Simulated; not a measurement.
Effect of the nuclear size on neutral actinium, [Rn] 6d1 7s2. Method: Dirac Kohn-Sham, PBE, spin-unpolarised, spherical densities, finite nucleus; open shells are shared between the two j in proportion to 2j + 1; Fermi nuclear charge, rms radius 5.6697 fm; computed with a radial shooting solver on a logarithmic mesh with Libxc functionals. The rms radius is varied about that value; shifts are against it.

rms radius (fm)  total energy shift (eV)  density at nucleus (e/bohr^3)  1s1/2 shift (meV)  2s1/2 shift (meV)  6s1/2 shift (meV)  6p1/2 shift (meV)  7s1/2 shift (meV)  6d5/2 shift (meV)  7p1/2 (empty) shift (meV)
4.8192                             -74.5                      5.277e+06             -29100              -4750              -11.8               1.38             -0.896               1.02                      0.480
5.4713                             -17.9                      4.937e+06              -6990              -1140              -2.83              0.332             -0.215              0.245                      0.115
5.6697                                 0                      4.846e+06              0.000              0.000              0.000              0.000              0.000              0.000                      0.000
6.0099                              31.4                        4.7e+06              12300               2000               4.96             -0.581              0.377             -0.430                     -0.202
6.3898                              67.5                      4.551e+06              26400               4300               10.7              -1.25              0.810             -0.924                     -0.434

Slopes of the eigenvalues against <r^2> in GHz/fm^2, as finite differences over the two radii next to the reference (eigenvalue slopes, not the field-shift constants of lines): 1s1/2 753000, 2s1/2 123000, 6s1/2 305, 6p1/2 -35.7, 7s1/2 23.2, 6d5/2 -26.4, 7p1/2 (empty) -12.4.

Cost: 5 timed runs behind this took 0.23 to 0.24 s of wall time each (median 0.24 s), on one thread (processor not recorded).
